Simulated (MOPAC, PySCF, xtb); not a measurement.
Ligands exchanged one at a time, In N(CH3)2-I. Isolated molecules, 0 K electronic values unless said otherwise. One relaxed conformer stands for each flexible species; it need not be the lowest. Strings in code marks are SMILES.

Quantity: redistribution energy (mixed species minus the weighted end members), in kcal/mol. Semi-empirical values (MOPAC) are differences of heats of formation.

Level 1: PBE-D3(BJ)/def2-TZVP // PBE0-D3(BJ)/def2-SVP (PySCF)
Level 2: GFN2-xTB (xtb)
Level 3: PM3 // PBE0-D3(BJ)/def2-SVP (MOPAC)
Level 4: PM7 // PBE0-D3(BJ)/def2-SVP (MOPAC)

```csv
species,level 2,level 3,level 4
2 of 3 N(CH3)2 replaced by I: `[In]([I])([I])[N](C)C` (C–N–In–I torsion 180°),-3.50,-19.9,-9.50
"1 of 3 N(CH3)2 replaced by I: `[In]([N](C)C)([I])[N](C)C` (C–N–In–I torsion -178°, I–In–N–C torsion 2°)",-4.73,-13.6,-9.64
```

Question: What does level 1 give for each?

Answer: 
- 2 of 3 N(CH3)2 replaced by I: `[In]([I])([I])[N](C)C` (C–N–In–I torsion 180°): -4.42
- 1 of 3 N(CH3)2 replaced by I: `[In]([N](C)C)([I])[N](C)C` (C–N–In–I torsion -178°, I–In–N–C torsion 2°): -3.82
